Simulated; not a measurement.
All-electron atom: Og in [Rn] 5f14 6d10 7s2 7p6 (a chosen configuration; the ground configuration is not known). All-electron calculation, scalar-relativistic Kohn-Sham, OLYP, spin-unpolarised, spherical densities, point nucleus. Program: a radial shooting solver on a logarithmic mesh with Libxc functionals. Some entries of the table are withheld. Estimate them.

| orbital | occ. | eigenvalue (eV) | <r^2> (bohr^2) | r(max) (bohr) |
|---|---|---|---|---|
| 1s | 2 | -226033.7 | 0.0001118 | 0.004349 |
| 2s | 2 | -47431.67 | 0.001620 | 0.03019 |
| 2p | 6 | -33533.33 | 0.001859 | 0.02961 |
| 3s | 2 | -12876.62 | 0.01075 | 0.08897 |
| 3p | 6 | -9209.365 | (1) | 0.1006 |
| 3d | 10 | -7344.435 | 0.01202 | 0.08394 |
| 4s | 2 | -3794.257 | 0.04809 | 0.1982 |
| 4p | 6 | -2615.833 | 0.06465 | 0.2291 |
| 4d | 10 | -1908.303 | 0.06997 | 0.2324 |
| 4f | 14 | -1281.538 | 0.06235 | 0.1948 |
| 5s | 2 | (2) | (3) | (4) |
| 5p | 6 | -655.7855 | 0.2562 | 0.4618 |
| 5d | 10 | -392.2409 | 0.3236 | 0.5061 |
| 6s | 2 | -227.2181 | 0.7020 | 0.7597 |
| 5f | 14 | -155.4041 | 0.4294 | 0.5451 |
| 6p | 6 | -112.1271 | (5) | 0.9345 |
| 6d | 10 | -36.1309 | 1.904 | 1.146 |
| 7s | 2 | -28.6392 | 3.484 | (6) |
| 7p | 6 | -6.9025 | 8.264 | 2.258 |

Answer. 
(1) 3p <r^2> (bohr^2): 0.01390
(2) 5s eigenvalue (eV): -1052.492
(3) 5s <r^2> (bohr^2): 0.1819
(4) 5s r(max) (bohr): 0.3927
(5) 6p <r^2> (bohr^2): 1.113
(6) 7s r(max) (bohr): 1.595

Cost: the run behind this took 0.21 s on one thread of Arm Neoverse V2. The host was shared with other jobs, which can slow a run.
